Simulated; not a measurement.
All-electron atom: Ta60+ in [Ne] 3s2 3p1. Method: Dirac Kohn-Sham, PBE, spin-unpolarised, spherical densities, finite nucleus; open shells are shared between the two j in proportion to 2j + 1; Fermi nuclear charge, rms radius 5.3507 fm; computed with a radial shooting solver on a logarithmic mesh with Libxc functionals.

Unscreened Slater integrals over Kohn-Sham orbitals (eV). Large and small components are both included. Empty in this configuration: 3d3/2.

| integral | value |
|---|---|
| F0(3p3/2,3p3/2) | 131.30 |
| F2(3p3/2,3p3/2) | 65.233 |
| F0(3p3/2,3p1/2) | 135.29 |
| G2(3p3/2,3p1/2) | 65.356 |
| F0(3p3/2,3s1/2) | 130.90 |
| G1(3p3/2,3s1/2) | 84.205 |
| F0(3p3/2,2p3/2) | 173.38 |
| F2(3p3/2,2p3/2) | 46.213 |
| G0(3p3/2,2p3/2) | 18.540 |
| G2(3p3/2,2p3/2) | 20.468 |
| F0(3p3/2,3d3/2) | 139.62 |
| F2(3p3/2,3d3/2) | 65.507 |
| G1(3p3/2,3d3/2) | 65.030 |
| G3(3p3/2,3d3/2) | 44.541 |
| F0(3p1/2,3p1/2) | 139.86 |
| F0(3p1/2,3s1/2) | 134.81 |
| G1(3p1/2,3s1/2) | 83.311 |
| F0(3p1/2,2p3/2) | 182.63 |
| G2(3p1/2,2p3/2) | 20.253 |
| F0(3p1/2,3d3/2) | 144.79 |
| G1(3p1/2,3d3/2) | 74.340 |
| F0(3s1/2,3s1/2) | 130.83 |
| F0(3s1/2,2p3/2) | 170.67 |
| G1(3s1/2,2p3/2) | 17.769 |
| F0(3s1/2,3d3/2) | 139.33 |
| G2(3s1/2,3d3/2) | 51.971 |
| F0(2p3/2,2p3/2) | 346.65 |
| F2(2p3/2,2p3/2) | 165.27 |
| F0(2p3/2,3d3/2) | 193.35 |
| F2(2p3/2,3d3/2) | 64.031 |
| G1(2p3/2,3d3/2) | 59.531 |
| G3(2p3/2,3d3/2) | 34.442 |
| F0(3d3/2,3d3/2) | 154.28 |
| F2(3d3/2,3d3/2) | 79.868 |

The run behind this took 0.09 s on one thread (processor not recorded).
